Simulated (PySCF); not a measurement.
**How methods differ on the ionisation energy of Th**

Th [Rn] 6d2 7s2 (3F) → Th⁺ [Rn] 6d1 7s2 (2D), as a difference of total energies. Calculation: PySCF 2.14, in cc-pVDZ-X2C; the spin-free X2C one-electron Hamiltonian (Gaussian nucleus). The calculations carry no spin-orbit coupling.

| method | ionisation energy (eV) | difference from reference (eV) |
| --- | --- | --- |
| UHF | 5.894 | -0.413 |
| r2SCAN0 | 6.829 | +0.522 |

Reference: 6.307 eV (measured; NIST Atomic Spectra Database, ionization energies).

The reference lies between the lowest fine-structure levels, while these numbers refer to the centres of the terms.
